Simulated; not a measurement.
Reaction (redistribution): `C=C(C)BC` + `C[SiH2]S[SiH2]F` → `CBS[SiH2]C` + `C=C(C)[SiH2]F`

Program: an electronic-structure code. Geometries: PBE0-D4/def2-TZVP. ΔE: electronic, gas phase. CCSD(T)/CBS is the MP2 limit (def2-TZVPP, def2-QZVPP) plus CCSD(T) − MP2 in def2-TZVPP, frozen cores. One conformer a species, not always the lowest.

`C=C(C)BC`:

Cartesian coordinates in Å:
```
C 1.487 -0.997 -0.983
C 0.572 -0.184 -0.436
C 0.486 1.261 -0.835
B -0.385 -0.795 0.619
C -1.516 -0.011 1.350
H 1.546 -2.040 -0.692
H 2.202 -0.655 -1.729
H -0.504 1.499 -1.236
H 1.230 1.525 -1.590
H 0.632 1.915 0.030
H -0.244 -1.964 0.868
H -1.481 -0.189 2.431
H -2.482 -0.430 1.034
H -1.543 1.066 1.169
```

`C[SiH2]S[SiH2]F`:

```xyz
12

C     0.841    1.708    0.097
Si    0.511    0.200    1.135
S    -1.502   -0.521    0.865
Si   -1.215   -1.599   -0.925
F    -0.789   -0.625   -2.124
H     1.857    2.072    0.268
H     0.729    1.471   -0.963
H     0.139    2.507    0.346
H     0.617    0.500    2.585
H     1.449   -0.901    0.786
H    -0.125   -2.591   -0.796
H    -2.511   -2.221   -1.273
```

`CBS[SiH2]C`:

Cartesian coordinates in Å:
```
C -0.060 -2.843 -0.066
B 0.222 -1.316 0.050
S -0.525 -0.342 1.353
Si 0.276 1.598 0.866
C -0.445 2.250 -0.724
H -0.742 -3.244 0.685
H 0.887 -3.394 -0.007
H -0.460 -3.069 -1.062
H 0.951 -0.770 -0.732
H 1.755 1.500 0.779
H -0.085 2.476 2.010
H -0.199 1.587 -1.556
H -0.044 3.243 -0.944
H -1.532 2.324 -0.652
```

`C=C(C)[SiH2]F`:

Cartesian coordinates in Å:
```
C 1.032 -1.209 -0.080
C 0.210 -0.163 -0.135
C 0.144 0.751 -1.322
Si -0.905 0.192 1.307
F -0.661 -0.905 2.448
H 1.071 -1.864 0.784
H 1.701 -1.450 -0.904
H -0.861 0.767 -1.756
H 0.381 1.783 -1.043
H 0.845 0.441 -2.101
H -0.622 1.529 1.891
H -2.336 0.127 0.911
```

| species | CCSD(T)/def2-TZVPP energy (Eh) |
| --- | --- |
| `C=C(C)BC` | -182.31169 |
| `C[SiH2]S[SiH2]F` | -1117.95677 |
| `CBS[SiH2]C` | -793.11738 |
| `C=C(C)[SiH2]F` | -507.15224 |

(1) Work out ΔE.

Largest T1 diagnostic among the species: 0.012.

## Answers

(1) ΔE = (-793.11738) + (-507.15224) − (-182.31169) − (-1117.95677) = -0.00116 Eh = -0.03 eV. CCSD(T)/CBS gives 0.00 eV.

In def2-TZVPP, CCSD(T) changes the Hartree–Fock value by −0.06 eV (the triples alone add −0.01 eV) and MP2 changes it by −0.05 eV.

Wall times of runs on species here (12 to 14 atoms): PBE0-D4/def2-TZVPP single point (4 runs), 2.2 to 4.2 s each; MP2/def2-QZVPP single point (4 runs), 18 to 31 s each; PBE0-D4/def2-TZVP relaxation (4 runs), 22 to 55 s each; CCSD(T)/def2-TZVPP single point (4 runs), 2.1 to 12 min each; PBE0-D4/def2-TZVP vibrational analysis (2 runs), 2.8 to 4.5 min each. They ran on 4 threads of Arm Neoverse V2 (where recorded). Some hosts were shared, so the times are rough. The program was a development build.
